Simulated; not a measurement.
Question: Neutral rutherfordium, 104 electrons, occupied as [Rn] 5f14 6d1.5 7s2 7p0.5 (fractional occupations, a model configuration). Calculated with a radial shooting solver on a logarithmic mesh with Libxc functionals: scalar-relativistic Kohn-Sham, PBE, spin-polarised, spherical densities, point nucleus; open shells are filled with parallel spins first (spin-orbit coupling, left out, can overturn this in heavy ions). Some entries of the table are withheld. Estimate them.

orbital,occ.,eigenvalue (hartree),<1/r> (bohr^-1)
1s down,1,-5818.086,158.3
1s up,1,-5818.086,158.3
2s up,1,-1143.326,37.30
2s down,1,-1143.326,37.30
2p up,3,-897.0403,28.35
2p down,3,-897.0396,28.35
3s up,1,-299.5513,13.49
3s down,1,-299.5512,13.49
3p up,3,-233.1187,11.04
3p down,3,-233.1186,11.04
3d up,5,-187.0435,10.07
3d down,5,-187.0431,10.07
4s up,1,-81.67425,5.905
4s down,1,-81.67373,5.905
4p up,3,-60.14323,4.963
4p down,3,-60.14276,4.963
4d up,5,-42.58028,4.466
4d down,5,-42.57970,4.466
4f up,7,-25.28572,4.123
4f down,7,-25.28522,4.123
5s up,1,-19.38388,2.754
5s down,1,-19.38266,2.754
5p up,3,-12.40864,2.302
5p down,3,-12.40774,2.302
5d up,5,-6.27372,1.942
5d down,5,-6.27288,1.942
6s up,1,-2.90594,1.175
6s down,1,-2.89712,1.178
6p up,3,-1.28212,0.8871
6p down,3,-1.26278,0.8916
5f up,7,(1),(2)
5f down,7,(3),(4)
7s up,1,-0.25630,0.3929
7s down,1,-0.22266,0.3892
6d up,1.5,-0.12472,0.4866
6d down,0,-0.09247,0.4854
7p up,0.5,-0.06760,0.2451
7p down,0,-0.04284,0.2353

Answer: 
(1) 5f up eigenvalue (hartree): -0.69129
(2) 5f up <1/r> (bohr^-1): 1.405
(3) 5f down eigenvalue (hartree): -0.68622
(4) 5f down <1/r> (bohr^-1): 1.409

The calculation behind this took 0.46 s of wall time on one thread (processor not recorded).
